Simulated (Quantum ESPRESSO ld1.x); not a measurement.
Ionisation ladder of uranium, from U LXVII to U LXXXVIII. Each ion is in the ground configuration listed by NIST, and IE = E(next ion) - E(this ion). All-electron calculation, scalar-relativistic Kohn-Sham, LDA (Slater exchange, Perdew-Zunger correlation), spin-polarised, spherical densities, point nucleus; open shells are filled with parallel spins first. Program: ld1.x of Quantum ESPRESSO 7.5.

| species | configuration | E (hartree) | IE, Delta-SCF (eV) | -e(HOMO) (eV) | HOMO | <r> HOMO (bohr) | IE, NIST (eV) | kind | error (eV) |
|---|---|---|---|---|---|---|---|---|---|
| U LXVII | [Ar] 3d8 | -23766.053 | 7812.6 | 7732.2 | 3d down | 0.132 | 7730 | theory | +82.6 |
| U LXVIII | [Ar] 3d7 | -23478.947 | 7983.6 | 7902.9 | 3d down | 0.131 | 7910 | theory | +73.6 |
| U LXIX | [Ar] 3d6 | -23185.554 | 8155.2 | 8074.3 | 3d down | 0.131 | 8090 | theory | +65.2 |
| U LXX | [Ar] 3d5 | -22885.855 | 8374.3 | 8290.7 | 3d up | 0.130 | 8260 | theory | +114.3 |
| U LXXI | [Ar] 3d4 | -22578.106 | 8551.8 | 8467.7 | 3d up | 0.129 | 8650 | theory | -98.2 |
| U LXXII | [Ar] 3d3 | -22263.833 | 8730.2 | 8645.7 | 3d up | 0.128 | 8830 | theory | -99.8 |
| U LXXIII | [Ar] 3d2 | -21943.003 | 8909.4 | 8824.5 | 3d up | 0.127 | 9030 | theory | -120.6 |
| U LXXIV | [Ar] 3d1 | -21615.589 | 9089.0 | 9003.9 | 3d up | 0.127 | 9210 | theory | -121.0 |
| U LXXV | [Ar] | -21281.574 | 9990.8 | 9918.1 | 3p | 0.141 | 9720 | theory | +270.8 |
| U LXXVI | [Ne] 3s2 3p5 | -20914.421 | 10150.0 | 10077.6 | 3p down | 0.141 | 9870 | theory | +280.0 |
| U LXXVII | [Ne] 3s2 3p4 | -20541.413 | 10307.0 | 10235.7 | 3p down | 0.140 | 10040 | theory | +267.0 |
| U LXXVIII | [Ne] 3s2 3p3 | -20162.639 | 10509.3 | 10434.1 | 3p up | 0.140 | 10200 | theory | +309.3 |
| U LXXIX | [Ne] 3s2 3p2 | -19776.430 | 10671.4 | 10596.5 | 3p up | 0.139 | 11410 | theory | -738.6 |
| U LXXX | [Ne] 3s2 3p1 | -19384.262 | 10831.1 | 10757.4 | 3p up | 0.139 | 11600 | theory | -768.9 |
| U LXXXI | [Ne] 3s2 | -18986.225 | 12034.3 | 11965.8 | 3s | 0.137 | 11990 | theory | +44.3 |
| U LXXXII | [Ne] 3s1 | -18543.973 | 12212.0 | 12143.0 | 3s up | 0.137 | 12160 | theory | +52.0 |
| U LXXXIII | [Ne] | -18095.191 | 26288 | 26086 | 2p | 0.0525 | 25260 | theory | +1027.5 |
| U LXXXIV | [He] 2s2 2p5 | -17129.143 | 26718 | 26518 | 2p down | 0.0522 | 25680 | theory | +1037.7 |
| U LXXXV | [He] 2s2 2p4 | -16147.286 | 27140 | 26944 | 2p down | 0.0520 | 26150 | theory | +989.5 |
| U LXXXVI | [He] 2s2 2p3 | -15149.927 | 27707 | 27498 | 2p up | 0.0516 | 26590 | theory | +1117.0 |
| U LXXXVII | [He] 2s2 2p2 | -14131.713 | 28148 | 27940 | 2p up | 0.0514 | 31060 | theory | -2912.4 |
| U LXXXVIII | [He] 2s2 2p1 | -13097.309 | 28579 | 28376 | 2p up | 0.0511 | 31640 | theory | -3060.5 |

Reference values: NIST Atomic Spectra Database (exp. = measured, semi-emp. = semi-empirical, theory = theoretical value adopted there). The ionisation energy per charge of the ion left behind rises most, in proportion, at U LXXXIII ([Ne]), from 148.93 to 316.72 eV. Open shells are spherical and high-spin; term and fine-structure splittings are not resolved. Spin-orbit splitting is averaged out at the scalar-relativistic level. Nuclear size, the Breit interaction and QED, all absent here, shift the 1s and 2s values of heavy ions.

Beside tabulated values, note that scalar-relativistic runs lack spin-orbit coupling.

Time and hardware: 23 timed runs behind this needed 0.53 to 0.72 s of wall time each (median 0.6 s), on one thread (processor not recorded).
